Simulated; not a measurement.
Kinetic energies: the exact non-interacting value of the Kohn-Sham orbitals and orbital-free approximations, in hartree. Species: Rf4+ [Rn] 5f14; As [Ar] 3d10 4s2 4p3; Mn+ [Ar] 3d5 4s1; O+ [He] 2s2 2p3. Method: non-relativistic Kohn-Sham, exchange-only LDA, spin-polarised, spherical densities, point nucleus; computed with a radial shooting solver on a logarithmic mesh with Libxc functionals. Every spin shell is full or empty, so the densities are truly spherical. Functionals are evaluated on that one density, not self-consistently.

[
 {"functional": "exact", "Rf4+": "34316.3", "As": "2229.65", "Mn+": "1146.36", "O+": "73.5558"},
 {"functional": "Thomas-Fermi", "Rf4+": "32865", "As": "2093.7", "Mn+": "1070.4", "O+": "66.975"},
 {"functional": "von Weizsacker", "Rf4+": "11113", "As": "1063.6", "Mn+": "603.83", "O+": "57.757"},
 {"functional": "TF + vW", "Rf4+": "43978", "As": "3157.3", "Mn+": "1674.2", "O+": "124.73"},
 {"functional": "LC94", "Rf4+": "34330", "As": "2228.9", "Mn+": "1146.1", "O+": "73.633"},
 {"functional": "revAPBEK", "Rf4+": "34376", "As": "2235.8", "Mn+": "1150.4", "O+": "74.137"},
 {"functional": "Perdew 92", "Rf4+": "34102", "As": "2212.1", "Mn+": "1137.6", "O+": "73.405"},
 {"functional": "Pearson", "Rf4+": "34057", "As": "2203.5", "Mn+": "1131.0", "O+": "71.357"},
 {"functional": "PG1", "Rf4+": "38164", "As": "2625.8", "Mn+": "1378.5", "O+": "100.37"}
]

Cost: 4 timed runs behind this took 0.13 to 0.47 s of wall time each, on one thread (processor not recorded).
